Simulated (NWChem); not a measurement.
|  | SMILES | formula | geometry optimised at |
|---|---|---|---|
| A | [OH][Zr]([OH])([Cl])[Cl] | ZrH2O2Cl2 | PBE0/def2-SVP |
| B | [CH3][Ge]([CH3])([CH3])[Cl] | C3H9ClGe | PBE0/def2-SVP |
| C | [NH]=[W](=[NH])([NH2])[OH] | WN3H5O | PBE0/def2-SVP |
| D | C1=NC[SiH2]1 | C2H5NSi | PBE0/def2-SVP |

Question: Rank by dipole moment, lowest first, as NWChem gives it at PBE/def2-SVP; def2 core potentials past Kr. Flexible species stand in one conformer each, which need not be the lowest.

Answer: C (1.02 D), D (1.46 D), B (2.64 D), A (4.00 D)
